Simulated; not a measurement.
Cost and result for the atomization energy of C3H8SSi (`C=C(C)S[SiH3]`) (13 atoms, 12 bonds).

```xyz
13

C     1.667    0.480   -0.150
C     0.428    0.352   -0.609
C     0.027   -0.571   -1.711
S    -0.898    1.353    0.066
Si   -1.261    0.142    1.781
H     2.472   -0.116   -0.568
H     1.913    1.174    0.643
H     0.887   -1.129   -2.086
H    -0.732   -1.279   -1.365
H    -0.418   -0.010   -2.537
H    -0.129    0.208    2.740
H    -2.493    0.671    2.420
H    -1.463   -1.274    1.376
```

Total charge 0; spin multiplicity 1. The structure was optimised at the PBE0-D4/def2-TZVP level. It is one conformer, not always the lowest. Program: an electronic-structure code. All runs use 4 threads of an Arm Neoverse V1 on a shared host. Times are those of one run each, without the atoms' runs, and a repeat can differ threefold. Electronic energies, without spin–orbit coupling; frozen cores. CCSD(T)/CBS adds CCSD(T) − MP2 in def2-TZVPP to the MP2 limit, and its time is that of the two runs behind it. T1 = 0.011. B3LYP takes the VWN-RPA correlation (the form of Gaussian; ORCA's B3LYP/G).

CCSD(T)/CBS is a level of theory with its own doubt, some kJ/mol a heavy atom from the limit and from the frozen cores, so smaller differences don't rank the functionals.

| level | functions | wall time |
| --- | --- | --- |
| PBE-D4/def2-TZVPP (with forces) | 289 | 3.4 s |
| PBE0-D4/def2-TZVPP | 289 | 4.5 s |
| r2SCAN-D4/def2-TZVPP (with forces) | 289 | 6.5 s |
| B3LYP-D4/def2-TZVPP (with forces) | 289 | 7.5 s |
| B2PLYP/def2-TZVPP | 289 | 8 s |
| ωB97X-V/def2-TZVPP | 289 | 11 s |
| ωB97M-V/def2-TZVPP (with forces) | 289 | 17 s |
| MP2/def2-QZVPP | 551 | 46 s |
| CCSD(T)/def2-TZVPP | 289 | 4.2 min |
| CCSD(T)/CBS(def2) | – | 5 min |

**Question.** What atomization energy does each give, and how far from CCSD(T)/CBS? (An estimate is asked.)

**Answer.** The calculation gave: 
| level | atomization (kJ/mol) | difference from CCSD(T)/CBS | per bond |
| --- | --- | --- | --- |
| PBE-D4/def2-TZVPP (with forces) | 4862.1 | 74.1 | 6.2 |
| PBE0-D4/def2-TZVPP | 4805.6 | 17.6 | 1.5 |
| r2SCAN-D4/def2-TZVPP (with forces) | 4802.5 | 14.5 | 1.2 |
| B3LYP-D4/def2-TZVPP (with forces) | 4789.9 | 1.9 | 0.2 |
| B2PLYP/def2-TZVPP | 4731.1 | -56.9 | -4.7 |
| ωB97X-V/def2-TZVPP | 4803.9 | 15.9 | 1.3 |
| ωB97M-V/def2-TZVPP (with forces) | 4804.5 | 16.5 | 1.4 |
| MP2/def2-QZVPP | 4784.9 | -3.1 | -0.3 |
| CCSD(T)/def2-TZVPP | 4670.4 | -117.6 | -9.8 |
| CCSD(T)/CBS(def2) | 4788.0 | 0.0 | 0.0 |

In def2-TZVPP, CCSD(T) changes the Hartree–Fock value by +1097.1 kJ/mol (the triples alone add +67.5 kJ/mol) and MP2 changes it by +1142.4 kJ/mol; breaking electron pairs costs correlation energy, which Hartree–Fock lacks. The D4 term adds +52.0 kJ/mol with B3LYP and +27.5 kJ/mol with PBE0; it sums over pairs of atoms, weighted by their polarisabilities, and B3LYP, whose exchange is more repulsive, gets the larger term. From PBE to PBE0 (25 % exact exchange), in def2-TZVPP and without D4, the atomization energy moves by −51.6 kJ/mol: exact exchange takes away binding that semilocal exchange gives to molecules.
